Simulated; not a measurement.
Values are calculated unless marked as measured or tabulated.
Species: Bi+. Configuration: [Hg] 6p2. Code: a radial shooting solver on a logarithmic mesh with Libxc functionals. Model: scalar-relativistic Kohn-Sham, PBE, spin-unpolarised, spherical densities, point nucleus.

Local quantities along the radius. ELF = 1/(1 + alpha^2) is the electron localisation function; alpha = (tau - tau_W)/tau_unif compares the Pauli kinetic energy density with that of the uniform gas; r v_xc is r times the local exchange-correlation potential (hartree bohr); -r V(r) is the screened charge that the Kohn-Sham potential presents (atomic units); 4 pi r^2 rho is in e/bohr. tau is taken from the large components.

| r (bohr) | ELF | alpha | r v_xc | -r V(r) | 4 pi r^2 rho |
|---|---|---|---|---|---|
| 0.0006062 | 1.000 | 0.01975 | -0.1278 | 82.74 | 6.376 |
| 0.0008415 | 1.000 | 0.02110 | -0.1407 | 82.60 | 10.32 |
| 0.001159 | 0.999 | 0.02320 | -0.1598 | 82.41 | 16.27 |
| 0.001609 | 0.999 | 0.02662 | -0.1880 | 82.16 | 25.41 |
| 0.002233 | 0.999 | 0.03225 | -0.2256 | 81.80 | 38.52 |
| 0.0031 | 0.998 | 0.04194 | -0.2728 | 81.32 | 56.05 |
| 0.004269 | 0.997 | 0.05924 | -0.3269 | 80.68 | 76.58 |
| 0.005927 | 0.991 | 0.09500 | -0.3869 | 79.80 | 97.82 |
| 0.008228 | 0.970 | 0.1767 | -0.4449 | 78.62 | 113.0 |
| 0.01142 | 0.872 | 0.3840 | -0.4913 | 77.07 | 115.9 |
| 0.01573 | 0.574 | 0.8620 | -0.5206 | 75.10 | 107.7 |
| 0.02183 | 0.337 | 1.404 | -0.5481 | 72.52 | 103.6 |
| 0.03031 | 0.473 | 1.055 | -0.6602 | 69.30 | 122.8 |
| 0.04174 | 0.717 | 0.6283 | -0.8200 | 65.42 | 152.7 |
| 0.05794 | 0.672 | 0.6992 | -0.9009 | 60.57 | 151.5 |
| 0.08044 | 0.367 | 1.313 | -0.8975 | 54.82 | 125.2 |
| 0.1117 | 0.526 | 0.9485 | -1.076 | 48.34 | 137.9 |
| 0.1538 | 0.708 | 0.6421 | -1.238 | 41.40 | 142.2 |
| 0.2135 | 0.342 | 1.388 | -1.125 | 33.84 | 92.45 |
| 0.2963 | 0.519 | 0.9619 | -1.325 | 26.34 | 93.67 |
| 0.4114 | 0.706 | 0.6459 | -1.487 | 19.34 | 89.50 |
| 0.5665 | 0.380 | 1.278 | -1.254 | 13.70 | 44.07 |
| 0.7864 | 0.485 | 1.031 | -1.241 | 9.316 | 27.54 |
| 1.092 | 0.649 | 0.7357 | -1.263 | 6.039 | 19.05 |
| 1.515 | 0.424 | 1.165 | -1.070 | 3.847 | 8.529 |
| 2.087 | 0.384 | 1.268 | -0.9226 | 2.646 | 3.617 |
| 2.897 | 0.462 | 1.079 | -0.7831 | 1.993 | 1.414 |
| 4.022 | 0.254 | 1.715 | -0.5617 | 1.598 | 0.3590 |
| 5.539 | 0.037 | 5.083 | -0.4114 | 1.415 | 0.04687 |
| 7.689 | 0.001 | 32.54 | -0.1847 | 1.185 | 0.001923 |

On this mesh the ELF has minima near r = 0.022, 0.080, 0.25, 0.67, 1.8 bohr, which separate the shells, and maxima near 0.049 (0.74), 0.15 (0.71), 0.41 (0.71), 1.1 (0.65), 2.9 (0.46).

The calculation behind this took 0.3 s (wall time) on one thread (processor not recorded).
